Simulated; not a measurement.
Reactions of CH₅BClFOSi, SMILES `FCO[SiH2]BCl`.

Computed with an electronic-structure code on PBE0-D4/def2-TZVP structures; ΔE is electronic, products minus reactants. CCSD(T)/CBS adds triple-zeta CCSD(T) − MP2 to the extrapolated MP2 energy (def2 sets, frozen cores). This one scheme is used for every species, atoms too. Open shells (•) are unrestricted, without spin–orbit coupling. Spin–orbit coupling would lower the free atoms: a little for B, C, Cl, F, O, Si. Bonds to Se are less sure, by a few kJ/mol each and by 10 to 20 or more in all where they break to atoms, as the def2 sets lack core-valence functions. Scalar relativity is left out up to krypton. One conformer a species, not always the lowest.

(1) Order these by ΔE at CCSD(T)/CBS, lowest first. (Estimate.)
A. `FCO[SiH2]BCl` + H₂ → `[SiH3]BCl` + `OCF`
B. `FCO[SiH2]BCl` → B• + C• + Cl• + F• + 5 H• + O• + Si•
C. `FCO[SiH2]BCl` + H₂Se → `FCO[SiH2][SeH]` + `BCl`
D. `FCO[SiH2]BCl` + `[SiH3][SeH]` → `ClB[SeH]` + `FCO[SiH2][SiH3]`
E. `FCO[SiH2]BCl` + CH₃SH → `CSBCl` + `FCO[SiH3]`
F. `FCO[SiH2]BCl` + H–F → `FCO[SiH2]F` + `BCl`
G. `FCO[SiH2]BCl` + `BC` → `BCBCl` + `FCO[SiH3]`
H. `FCO[SiH2]BCl` + CH₃SH → `CS[SiH2]BCl` + `OCF`

Largest T1 diagnostic: 0.014, for B•.

Results:

(1) F (-40.4 kcal/mol), E (-26.5 kcal/mol), C (-22.5 kcal/mol), G (-10.6 kcal/mol), D (-7.9 kcal/mol), H (+5.2 kcal/mol), A (+14.6 kcal/mol), B (+939.6 kcal/mol).

Wall times of runs on species here (2 to 12 atoms): PBE0-D4/def2-TZVP relaxation (18 runs), 0.15 s to 4.4 min each; PBE0-D4/def2-TZVP vibrational analysis (14 runs), 0.15 s to 2 min each. They ran on 2 to 4 threads of various AMD EPYC, Arm Neoverse and Intel Xeon processors (where recorded). Some hosts were shared, and the program was a development build.
